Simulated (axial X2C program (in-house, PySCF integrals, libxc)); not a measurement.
What spin–orbit coupling does to GeAt⁻

All values were computed with an in-house relativistic program for diatomic molecules. Spin-free means the one-electron spin-free X2C Hamiltonian; two-component (2c) means X2C with spin–orbit coupling and atomic mean-field two-electron Coulomb and Gaunt terms, so the difference of the two also holds small scalar two-electron terms. Basis: At dyall-acv3z [13s15p11d6f1g], Ge dyall-acv3z [10s10p8d5f1g] (cores contracted in-house); Gaussian nuclei, density fitting, unrestricted open shells. Masses: At 209.987 u, Ge 73.921 u.

Spin-free state: M_S = 1, Λ = 0 (beyond evenly filled blocks: π+α, π-α); fragments At- + Ge.

| level | Re (Å) | ωe (cm⁻¹) | De (eV) | μ (D) |
| --- | --- | --- | --- | --- |
| PBE0 | 2.826 | 146.8 | 1.503 | -3.58 |
| HF | 2.967 | 115.6 | 0.848 | -2.36 |
| MP2 | 2.852 | 144.5 | 1.344 | n/a |
| CCSD | 2.874 | 138.5 | 1.290 | n/a |
| CCSD(T) | 2.869 | 140.9 | 1.343 | n/a |
| BLYP | 2.905 | 130.2 | 1.361 | -3.75 |

Correlated methods: 12 electrons correlated (number of frozen shells: At 5 s, 4 p, 3 d, 1 f; Ge 3 s, 2 p, 1 d), 332 virtual spin orbitals or spinors in MP2, 89 natural virtuals in coupled cluster.

Dipoles are positive if Ge is the positive end and refer to the centre of mass.

Two-component determinant lowest at the distance of the search:

Ω = 1 (⟨Sz⟩ = 1.00, ⟨Lz⟩ = 0.00 at HF); fragments At- + Ge.

```json
{"level": "PBE0", "Re (Å)": "2.850", "ωe (cm⁻¹)": "141.3", "μ (D)": "-3.80"}
{"level": "HF", "Re (Å)": "2.989", "ωe (cm⁻¹)": "112.9", "μ (D)": "-2.55"}
{"level": "MP2", "Re (Å)": "2.871", "ωe (cm⁻¹)": "140.9", "μ (D)": "n/a"}
{"level": "CCSD", "Re (Å)": "2.895", "ωe (cm⁻¹)": "134.9", "μ (D)": "n/a"}
{"level": "CCSD(T)", "Re (Å)": "2.889", "ωe (cm⁻¹)": "137.0", "μ (D)": "n/a"}
{"level": "BLYP", "Re (Å)": "2.938", "ωe (cm⁻¹)": "123.4", "μ (D)": "-4.03"}
```

Task: From the two tables, how do the constants change at the CCSD(T) level (2c against spin-free)?

Result: At the CCSD(T) level Re increases by 0.020 Å and ωe goes down by 3.9 cm⁻¹.

The state is one determinant whose occupation by symmetry is held fixed; it was picked as the lowest of a PBE0 search that is not exhaustive. Dissociation energies refer to the lowest single-determinant-based atoms at the same level and basis. De is not given where an atomic determinant may have missed its ground term or J level, or where the truncated virtual space spoils (T). Density functionals use the spin component along the axis (collinear). CCSD and (T) use frozen natural virtuals with an MP2 correction for the truncation; (T) itself is uncorrected, so its De runs slightly low. Other states lie close and PBE0, whose exact exchange favours high spin, may order them wrongly; the determinant shown need not be the ground state. The nearest other spin-free determinant of the search, M_S = 0, Λ = 2, lies 0.73 eV up at the distance of the search. Without a current term, density functionals place determinants with orbital angular momentum somewhat too high. With several unpaired electrons one determinant need not be a pure state. Open-shell Ω = 0 determinants with evenly filled partner blocks cannot be reached by this program, so the Ω shown need not be the lowest component. This is the Ω = 1 component of a π² triplet; the 0⁺ component is not one determinant and can lie lowest. The highest occupied level of some functionals is positive through self-interaction error; at Hartree–Fock it is bound. With the outer-core shells frozen, correlated bond lengths of heavy atoms tend to come out a few hundredths of an ångström too long. Hartree–Fock gets electron affinities wrong, so its lowest charge split need not be the true one.

Run times: 10 timed runs behind this (inputs of 2 atoms) took 3.7 to 51 s of wall time each (median 14 s), on one thread of Arm Neoverse V1. The hosts were shared with other jobs, which can slow a run.
